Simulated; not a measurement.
Values are calculated unless marked as measured or tabulated.
Cm59+, 37 electrons, occupied as [Kr] 4d1.

Code: a radial shooting solver on a logarithmic mesh with Libxc functionals. Model: Dirac Kohn-Sham, PBE, spin-unpolarised, spherical densities, point nucleus; open shells are shared between the two j in proportion to 2j + 1.

Energy parts (hartree):
total: -28560.9943
kinetic: 36665.8487
electron-nucleus: -69907.7945
Hartree: 5060.0333
exchange-correlation: -379.0819

Orbitals (lengths in bohr, moments of r in powers of bohr; <r^-3> diverges for s and p1/2):
orbital,occ.,eigenvalue (hartree),<r^2>,<r>,<r^-3>,<1/r>,small-component weight
1s1/2,2,-4853.243,0.0002309,0.01278,-,133.4,1.41e-01
2s1/2,2,-1022.729,0.003372,0.05276,-,34.05,3.36e-02
2p1/2,2,-991.7103,0.002303,0.04249,-,33.88,3.37e-02
2p3/2,4,-817.0627,0.003457,0.05326,41390,23.97,2.80e-02
3s1/2,2,-350.0591,0.02133,0.1361,-,12.49,1.19e-02
3p1/2,2,-336.4791,0.01904,0.1274,-,12.36,1.18e-02
3p3/2,4,-294.4376,0.02464,0.1457,10880,9.741,1.02e-02
3d3/2,4,-274.1829,0.01826,0.1250,1945,9.616,1.01e-02
3d5/2,6,-265.7715,0.01971,0.1303,1461,9.114,9.67e-03
4s1/2,2,-166.0066,0.08420,0.2731,-,5.923,5.32e-03
4p1/2,2,-159.9536,0.08173,0.2680,-,5.831,5.24e-03
4p3/2,4,-145.7686,0.09840,0.2945,3829,4.919,4.71e-03
4d3/2,0.4,-136.8611,0.09035,0.2806,687.3,4.800,4.53e-03
4d5/2,0.6,-133.9931,0.09477,0.2877,508.1,4.622,4.40e-03
5s1/2,0,-96.42677,0.2409,0.4637,-,3.402,2.94e-03
5p1/2,0,-93.47383,0.2408,0.4625,-,3.353,2.89e-03
5p3/2,0,-87.12022,0.2775,0.4968,1754,2.944,2.67e-03

The highest occupied level is 4d5/2 at -3646.1 eV. The density falls to 0.001 e/bohr^3 at r = 0.77 bohr. For comparison, the ionisation energy in NIST's Atomic Spectra Database is 3758 eV (theoretical). In exact Kohn-Sham theory the highest level is minus the ionisation energy, but local and semilocal functionals leave it too shallow, through self-interaction and a potential that decays too fast; potentials with the right tail come closer.

Beside tabulated values, note that spin-unpolarised runs miss the spin-polarisation part of the exchange energy of open shells.

Timing: the run behind this took 0.09 s of wall time on one thread (processor not recorded).
